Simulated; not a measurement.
# Nudged elastic band run: B$_{9}$H$_{2}$N$_{9}$O

input.yaml

```yaml
crystal:
  lattice:
    - [7.53, 0.0, 0.0]
    - [-3.765, 6.521171, 0.0]
    - [0.0, 0.0, 13.0]
  atoms:
    - { symbol: B, position: [-0.00086714, 0.00166512, 0.05984086] }
    - { symbol: "N", position: [0.22136024, 0.1128423, 0.0602866] }
    - { symbol: B, position: [-0.00068432, 0.33474655, 0.06087968] }
    - { symbol: "N", position: [0.22137686, 0.44617315, 0.06065112] }
    - { symbol: B, position: [-0.00079289, 0.66904295, 0.06026854] }
    - { symbol: "N", position: [0.22138081, 0.77954751, 0.06048524] }
    - { symbol: B, position: [0.33248891, 0.00188894, 0.06044829] }
    - { symbol: "N", position: [0.55470508, 0.11286932, 0.06090791] }
    - { symbol: B, position: [0.332543, 0.33498739, 0.06055495] }
    - { symbol: "N", position: [0.55470986, 0.44616378, 0.06055572] }
    - { symbol: B, position: [0.33261736, 0.6684413, 0.06041579] }
    - { symbol: "N", position: [0.55468408, 0.77950307, 0.0603377] }
    - { symbol: B, position: [0.66579497, 0.00167361, 0.06053087] }
    - { symbol: "N", position: [0.88802284, 0.11282825, 0.06028386] }
    - { symbol: B, position: [0.66538741, 0.3349189, 0.06133059] }
    - { symbol: "N", position: [0.88817046, 0.44627945, 0.06268458] }
    - { symbol: B, position: [0.6658716, 0.66842612, 0.06014444] }
    - { symbol: "N", position: [0.88800167, 0.77958602, 0.05898671] }
    - { symbol: O, position: [0.96265943, 0.5858768, 0.31056489] }
    - { symbol: H, position: [0.9531993, 0.5203203, 0.24474918] }
    - { symbol: H, position: [1.10730667, 0.68588218, 0.31740058] }
basis:
  ecutwfc: 420.0
kpoints:
  mp_grid: { grid: [2, 2, 1] }
hamiltonian:
  xc: pbe
  dispersion: d3bj
scf:
  occupations: { method: gaussian, width: 0.05 }
  lower_state_search: "off"
neb:
  images: 7
  f_tol: 0.03
  initial_path: linear
  max_iterations: 9
  optimiser: fire
  final_atoms:
    - { symbol: B, position: [-0.0008717, 0.00167361, 0.06053087] }
    - { symbol: "N", position: [0.22135617, 0.11282825, 0.06028386] }
    - { symbol: B, position: [-0.00127926, 0.3349189, 0.06133059] }
    - { symbol: "N", position: [0.22150379, 0.44627945, 0.06268458] }
    - { symbol: B, position: [-0.00079507, 0.66842612, 0.06014444] }
    - { symbol: "N", position: [0.221335, 0.77958602, 0.05898671] }
    - { symbol: B, position: [0.33246619, 0.00166512, 0.05984086] }
    - { symbol: "N", position: [0.55469357, 0.1128423, 0.0602866] }
    - { symbol: B, position: [0.33264901, 0.33474655, 0.06087968] }
    - { symbol: "N", position: [0.55471019, 0.44617315, 0.06065112] }
    - { symbol: B, position: [0.33254044, 0.66904295, 0.06026854] }
    - { symbol: "N", position: [0.55471414, 0.77954751, 0.06048524] }
    - { symbol: B, position: [0.66582224, 0.00188894, 0.06044829] }
    - { symbol: "N", position: [0.88803841, 0.11286932, 0.06090791] }
    - { symbol: B, position: [0.66587633, 0.33498739, 0.06055495] }
    - { symbol: "N", position: [0.88804319, 0.44616378, 0.06055572] }
    - { symbol: B, position: [0.66595069, 0.6684413, 0.06041579] }
    - { symbol: "N", position: [0.88801741, 0.77950307, 0.0603377] }
    - { symbol: O, position: [1.29599276, 0.5858768, 0.31056489] }
    - { symbol: H, position: [1.28653263, 0.5203203, 0.24474918] }
    - { symbol: H, position: [1.44064, 0.68588218, 0.31740058] }
  order_check: false
```

Run as:

```bash
$ dft run input.yaml --threads 1 --pin off --max-ram 3072MiB --backend cpu --events-out ev --progress --plain --runs-dir out
```

Output, in part (warnings, iteration lines):

```
NEB end point (image 0): max|allowed force component| = 2.886e-2 eV/Å (the criterion of neb.relax_end_points is 1.000e-2)
NEB end point (image 8): max|allowed force component| = 2.885e-2 eV/Å (the criterion of neb.relax_end_points is 1.000e-2)
NEB iter   1: max|band force component| = 9.010e-2 eV/Å  barrier→ = 0.0204 eV  barrier← = 0.0204 eV  CI = image 4  Δτ_max = 0.0017 Å  (63 SCF iters)
NEB iter   2: max|band force component| = 7.048e-2 eV/Å  barrier→ = 0.0199 eV  barrier← = 0.0199 eV  CI = image 4  Δτ_max = 0.0026 Å  (33 SCF iters)
NEB iter   3: max|band force component| = 7.710e-2 eV/Å  barrier→ = 0.0196 eV  barrier← = 0.0196 eV  CI = image 4  Δτ_max = 0.0013 Å  (32 SCF iters)
NEB iter   4: max|band force component| = 3.507e-2 eV/Å  barrier→ = 0.0194 eV  barrier← = 0.0194 eV  CI = image 4  Δτ_max = 0.0001 Å  (33 SCF iters)
NEB iter   5: max|band force component| = 3.128e-2 eV/Å  barrier→ = 0.0194 eV  barrier← = 0.0194 eV  CI = image 4  Δτ_max = 0.0003 Å  (14 SCF iters)
NEB iter   6: max|band force component| = 2.948e-2 eV/Å  barrier→ = 0.0193 eV  barrier← = 0.0193 eV  CI = image 4  Δτ_max = 0.0000 Å  (20 SCF iters)
```

The forces met the threshold. The order of the stationary point at the top wasn't checked. Limits of this set-up: slab without dipole correction.

Final band:

```csv
image,path coordinate (Å),energy (eV)
0,0.00,0.000
1,0.50,0.006
2,1.01,0.014
3,1.51,0.019
4,2.01,0.019
5,2.52,0.014
6,3.02,0.006
7,3.52,0.000
8,4.03,0.000
```

Run time: 5.6 min on 1 thread of Arm Neoverse V1, with other jobs on the host, peak memory 1.2 GiB.
